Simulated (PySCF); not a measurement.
Ac(53+): ionisation energy

Ac(53+) [Kr] → Ac(54+) [Ar] 3d10 4s2 4p5 [4p1/2^2 4p3/2^3, M_J = 3/2], as a difference of total energies. Computed with PySCF 2.14 in an uncontracted even-tempered set (16 s from 8.3 bohr⁻², ratio 2.8; 14 p from 11 bohr⁻², ratio 2.8; 8 d from 19 bohr⁻², ratio 2.8; 4 f from 49 bohr⁻², ratio 3), with the two-component X2C-1e Hamiltonian. Correlated levels: [Ne] frozen; the 78 highest virtual spinors dropped. "Screened" scales the spin-orbit matrix elements by Boettger's factors to mimic the two-electron term; Breit and QED terms are absent.

Task: Order these methods by the ionisation energy they give, lowest first.
A. GHF (screened spin-orbit)
B. GMP2 (spin-free)
C. GMP2 (screened spin-orbit)
D. GHF (spin-free)

Result: A (3257.5 eV), C (3259.0 eV), D (3327.6 eV), B (3329.0 eV).

Breit and QED terms and the two-electron picture change are absent.

The spin-free rows lack the spin-orbit shift.

For comparison: 3264 ± 5 eV (theoretical estimate listed by NIST; NIST Atomic Spectra Database, ionization energies).
